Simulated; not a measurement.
Two isomers of C2H8OSSi: A = `OCSC[SiH3]`, B = `[SiH3]OCCS`.

Program: an electronic-structure code. Geometries: PBE0-D4/def2-TZVP. ΔE: electronic, gas phase. CCSD(T)/CBS is the MP2 limit (def2-TZVPP, def2-QZVPP) plus CCSD(T) − MP2 in def2-TZVPP, frozen cores. DFT in def2-TZVPP. B3LYP here is the variant with VWN-RPA as its local correlation; programs differ in this. Each species was taken in one conformer, which may not be the lowest.

(1) Which is lower in electronic energy at CCSD(T)/CBS, and by how much? (An estimate is asked.)

(2) Give E(B) − E(A) in kcal/mol with B3LYP, r2SCAN-D4, CCSD/def2-TZVPP, ωB97M-V, HF/def2-TZVPP, MP2/def2-TZVPP, LDA (SPW92). (Best estimate.)

(3) Does the order hold for the free energy at 298.15 K (harmonic terms from PBE0-D4)? (Best estimate.)

Largest T1 diagnostic: 0.011.

Answers

(1) Computed: B, by 21.8 kcal/mol.

(2) The calculation gave: B3LYP -22.8, r2SCAN-D4 -20.3, CCSD/def2-TZVPP -23.7, ωB97M-V -21.2, HF/def2-TZVPP -28.8, MP2/def2-TZVPP -22.3, LDA (SPW92) -17.4. None reverses the order clearly.

(3) Computed: Yes: G(B) − G(A) = -23.1 kcal/mol, for one conformer each. Modes under 60 cm⁻¹, often nearly free rotors, make the harmonic entropy too high.

In def2-TZVPP, CCSD(T) changes the Hartree–Fock value by +6.3 kcal/mol (the triples alone add +1.2 kcal/mol) and MP2 changes it by +6.5 kcal/mol. From PBE to PBE0 (25 % exact exchange), in def2-TZVPP and without D4, E(B) − E(A) moves by −1.9 kcal/mol.

Wall times of runs on species here (13 atoms): PBE0-D4/def2-TZVPP single point (2 runs), 2.9 to 4.9 s each; B97M-V/def2-TZVPP single point (2 runs), 6.5 to 15 s each; MP2/def2-QZVPP single point (2 runs), 25 to 41 s each; CCSD(T)/def2-TZVPP single point (2 runs), 2.3 to 5.9 min each. They ran on 4 threads of Intel Xeon Platinum 8488C (where recorded). Some hosts were shared with other jobs. The program was a development build.
